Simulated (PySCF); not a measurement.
Al2(mu-Me)2(H)4 (C2H10Al2), SMILES [CH3][AlH2].[CH3][AlH2] (of the two monomers; the molecule is their bridged dimer), neutral, multiplicity 1. Geometry: ωB97X-D3(BJ)/def2-SVP. The isomer is the one that the SMILES or the coordinates give; other isomers of the formula were not compared.

Level of theory: ωB97X-D3(BJ)/def2-SVP (PySCF).

Harmonic wavenumbers (cm⁻¹): 118, 192, 202, 307, 355, 391, 438, 440, 488, 510, 511, 541, 583, 633, 706, 738, 747, 756, 772, 779, 1289, 1291, 1432, 1438, 1438, 1439, 1952, 1962, 1965, 1971, 3047, 3048, 3112, 3113, 3175, 3176. Rotational constants (GHz): 4.703, 4.187, 2.501; symmetry number 2.

Task: Work out the zero-point energy and the ideal-gas rigid-rotor harmonic-oscillator thermochemistry at 298.15 K and 1 atm.

Result: ZPE = ½ Σ hcν = ½ × 45054 cm⁻¹ = 64.41 kcal/mol. H − E(el) = 70.08 kcal/mol. Entropy in cal/(mol K): translation 39.34, rotation 24.90, vibration 17.68, total 81.92. G − E(el) = 45.65 kcal/mol. Cp = 33.14 cal/(mol K). Modes under 150 cm⁻¹ make the vibrational entropy uncertain.
